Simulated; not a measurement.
Calculated with an electronic-structure code (gas phase, PBE0-D4/def2-TZVP geometries, no zero-point term in ΔE). CCSD(T)/CBS adds triple-zeta CCSD(T) − MP2 to the extrapolated MP2 energy (def2 sets, frozen cores). This one scheme is used for every species, atoms too. Functionals use def2-TZVPP. HSE06 is defined as in plane-wave codes. No spin–orbit coupling; open shells (•) take unrestricted orbitals. Spin–orbit coupling would lower the free atoms: a little for C, O, Si. One conformer a species, not always the lowest.

Consider the atomization: `COC1[SiH2][SiH2]1` → 2 C• + 8 H• + O• + 2 Si•.

| level | ΔE (kJ/mol) | difference from CCSD(T)/CBS |
| --- | --- | --- |
| LDA (SPW92) | 5069.3 | 639.4 |
| revPBE-D4 | 4399.3 | -30.6 |
| r2SCAN-D4 | 4446.5 | 16.6 |
| PBE0-D4 | 4430.2 | 0.3 |
| HSE06-D4 | 4433.3 | 3.4 |
| ωB97X-V | 4456.7 | 26.8 |
| r2SCANh | 4413.0 | -16.9 |
| HSE06 | 4410.3 | -19.6 |
| CAM-B3LYP | 4416.4 | -13.5 |
| CCSD/def2-SVP | 4120.2 | -309.7 |
| CCSD(T)/CBS | 4429.9 | 0 |

Largest T1 diagnostic among the species: 0.013.

At CCSD(T), def2-SVP lies −263.1 kJ/mol from the extrapolated value and def2-TZVPP −118.7 kJ/mol: correlation converges slowly with the basis, and small sets miss more of it in the bonded molecule than in its fragments. The D4 term adds +46.6 kJ/mol with B3LYP and +24.6 kJ/mol with PBE0; it sums over pairs of atoms, weighted by their polarisabilities, and B3LYP, whose exchange is more repulsive, gets the larger term.

B3LYP here is the variant with VWN-RPA as its local correlation; programs differ in this.

For atomizations the MP2-based limit and the directly extrapolated one differ by several kJ/mol either way, and by 10 to 25 for some Ge, Se and Sn compounds, so smaller differences from it don't rank the levels.

Wall times of runs on species here (13 atoms): revPBE-D4/def2-TZVPP single point, 2.1 s; PBE0-D4/def2-TZVPP single point, 3.6 s; r2SCAN-D4/def2-TZVPP single point, 4.5 s; wB97X-V/def2-TZVPP single point, 8 s; PBE0-D4/def2-TZVP relaxation, 33 s; CCSD(T)/def2-TZVPP single point, 3.6 min. They ran on 4 threads of Intel Xeon 6975P-C. The hosts were shared, and the program was a development build.
